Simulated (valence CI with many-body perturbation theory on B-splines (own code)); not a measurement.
**Ir72+: what the settings do**

Calculated by valence CI with perturbative core correlation (CI+MBPT): three valence electrons over a frozen Dirac-Fock core [He], a basis of 6 s, 6 p, 5 d, 3 f, 1 g functions for each j, with the one-electron correlation potential Σ1, the two-electron term Σ2, the three-electron term Σ3, Breit, model QED; selected CI, second order for the rest, scaled by the run's own slope (own B-spline code, finite nucleus).

The last digits are not significant, and no measured levels were compared; by estimate large intervals hold to a few tenths of a per cent, small ones and those within an open d or f shell to about a per cent.

The reference run has the lowest level (2s^2 2p1/2) J=1/2 and an ionisation energy of 20641.6 eV. Its largest variational space holds 3282 state functions.

Levels are named by their leading jj configuration (3d3/2^4 stands for four electrons in 3d with j = 3/2), which in mixed levels can hold well under half, so a name can repeat and another be missing. Letters in brackets count levels of one name in rising energy.

Changed runs:
A. cutoff of virtual states (hartree) 11858 → 312000
B. core polarisation of operators on → off; shift of the energy in Σ1 (hartree) 0 → 31.25
C. shift of the energy in Σ1 (hartree) 0 → 31.25
D. box radius (bohr) 0.79956 → 0.48 (bad on purpose)

Excitation energies of the reference run in × 10³ cm⁻¹, and shifts in cm⁻¹:

| Level | Reference | A | B | C | D |
| --- | --- | --- | --- | --- | --- |
| (2s 2p1/2^2) J=1/2 | 2346.8 | +126 | -15 | -15 | -111 |
| (2s^2 2p3/2) J=3/2 | 14162 | +184 | +13 | +13 | +1.2 |
| (2s 2p1/2 2p3/2) J=3/2 [a] | 15820 | +297 | -2.0 | -2.0 | -117 |
| (2s 2p1/2 2p3/2) J=5/2 | 16155 | +301 | -2.1 | -2.1 | -136 |
| (2s 2p1/2 2p3/2) J=1/2 | 16779 | +306 | -2.0 | -2.0 | -117 |
| (2s 2p1/2 2p3/2) J=3/2 [b] | 16795 | +304 | -2.0 | -2.0 | -124 |
| (2p1/2^2 2p3/2) J=3/2 | 19222 | +395 | -17 | -17 | -197 |
| (2s 2p3/2^2) J=5/2 | 30126 | +476 | +11 | +11 | -116 |
| (2s 2p3/2^2) J=1/2 | 31058 | +480 | +11 | +11 | -79 |
| (2s 2p3/2^2) J=3/2 | 31063 | +482 | +11 | +11 | -108 |
| (2p1/2 2p3/2^2) J=3/2 | 32959 | +568 | -4.0 | -4.0 | -203 |
| (2p1/2 2p3/2^2) J=5/2 | 33142 | +568 | -4.0 | -4.0 | -222 |
| Ionisation energy (eV) | 20641.6 | +0.034 | +0.0044 | +0.0044 | -0.0014 |

Run times: 5 timed runs behind this took 4.1 to 4.6 s of wall time each (median 4.2 s), on one thread of Arm Neoverse V2. The hosts were shared with other jobs, which can slow a run.
